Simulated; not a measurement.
Neutral plutonium, configuration [Rn] 5f6 7s2. Calculated with a radial shooting solver on a logarithmic mesh with Libxc functionals: scalar-relativistic Kohn-Sham, BLYP, spin-polarised, spherical densities, finite nucleus; open shells are filled with parallel spins first (spin-orbit coupling, left out, can overturn this in heavy ions); Fermi nuclear charge, rms radius 5.8948 fm.

Normalised radial functions P(r) = r R(r), r in bohr:

```
   r/bohr * 6d up (the largest magnitude, 0.558, reaches the edge; | marks zero)
 0.003413                             *
 0.004037                             *
 0.004776                             *
 0.005649                             *
 0.006683                             *
 0.007969                             *
 0.009427                             *
  0.01115                             *
  0.01319                             *
   0.0156                             *
  0.01846                             |*
  0.02184                             |*
  0.02583                             |*
  0.03056                             | *
  0.03614                             | *
  0.04276                             |  *
  0.05099                             |   *
  0.06031                             |   *
  0.07135                             |    *
   0.0844                             |    *
  0.09984                             |    *
   0.1181                             |  *
   0.1397                             |*
   0.1653                           * |
   0.1955                        *    |
   0.2313                      *      |
   0.2758                      *      |
   0.3262                        *    |
   0.3859                            *|
   0.4565                             |   *
     0.54                             |        *
   0.6388                             |          *
   0.7556                             |         *
   0.8939                             |     *
    1.057                            *|
    1.251                    *        |
     1.48            *                |
    1.764      *                      |
    2.087   *                         |
    2.469  *                          |
    2.921   *                         |
    3.455     *                       |
    4.087         *                   |
    4.835            *                |
    5.719                *            |
    6.765                    *        |
    8.003                       *     |
    9.543                         *   |
    11.29                           * |
    13.35                            *|
     15.8                             *
    18.69                             *
     22.1                             *
```

6d up (empty): eigenvalue -1.414 eV, 3 radial nodes at r = 0.150, 0.400, 1.03 bohr, <r> = 3.56 bohr, 90 % of the charge inside 5.88 bohr.

The run behind this took 0.5 s (wall time) on one thread (processor not recorded).
